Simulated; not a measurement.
Results of a calculation; reference values are marked as such.
Species: Pb. Configuration: [Xe] 4f14 5d9.5 6s2 6p2 6d0.5 (fractional occupations, a model configuration). Level of theory: scalar-relativistic Kohn-Sham, RPBE, spin-unpolarised, spherical densities, finite nucleus; Fermi nuclear charge, rms radius 5.5012 fm (a radial shooting solver on a logarithmic mesh with Libxc functionals).

Normalised radial functions P(r) = r R(r), r in bohr:

```
   r/bohr * 4f (the largest magnitude, 1.5, reaches the edge; | marks zero)
 0.002518 *
 0.004304 *
 0.007298 *
  0.01247 *
  0.02115 *
  0.03614 |*
  0.06129 |  *
   0.1047 |           *
   0.1776 |                                *
   0.3035 |                                                      *
   0.5147 |                                              *
   0.8797 |                 *
    1.492 |  *
    2.529 *
    4.322 *
    7.329 *
    12.53 *
    21.24 *
     36.3 *
```

4f: eigenvalue -138.27 eV, 0 radial nodes, <r> = 0.454 bohr, 90 % of the charge inside 0.720 bohr.

The calculation behind this took 0.28 s of wall time on one thread of Arm Neoverse N1. The host was shared with other jobs.
